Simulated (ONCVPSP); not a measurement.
Cr (Z = 24): ONCV pseudisation with LDA (Perdew-Wang 92), scalar-relativistic reference atom.

Cr (Z = 24), optimised norm-conserving Vanderbilt (ONCV), made with ONCVPSP 4.0.1 (LDA (Perdew-Wang 92), scalar-relativistic). Core [Ne], reference 3s2 3p6 3d6. Waves: 3s: rc 1.20 bohr, ncon 3, nbas 7, qcut 9.3 1/bohr, 2 projectors, debl 2.3 Ha; 3p: rc 0.95 bohr, ncon 4, nbas 7, qcut 7 1/bohr, 3 projectors, debl 3.2 Ha; 3d: rc 1.15 bohr, ncon 3, nbas 8, qcut 14.5 1/bohr, 2 projectors, debl 2.8 Ha. Local part: polynomial inside 0.75 bohr (lpopt 5, dvloc0 0 Ha). Core correction: none.

All-electron outer shells of the reference configuration (LDA (PZ), scalar-relativistic, ld1.x):

| shell | level (eV) | outermost node (bohr) | outermost maximum (bohr) |
| --- | --- | --- | --- |
| 3s | -71.30 | 0.36 | 0.78 |
| 3p | -43.17 | 0.33 | 0.80 |
| 3d | -1.51 | – | 0.85 |

Is a potential produced?

No. ONCVPSP 4.0.1 stopped with "sratom123: lschfb convergence ERROR n,l,iter= 3 2 4": the all-electron bound-state solver failed for one shell.

Time and hardware: the ONCVPSP run behind this lasted 0.03 s of wall time on one thread (processor not recorded).
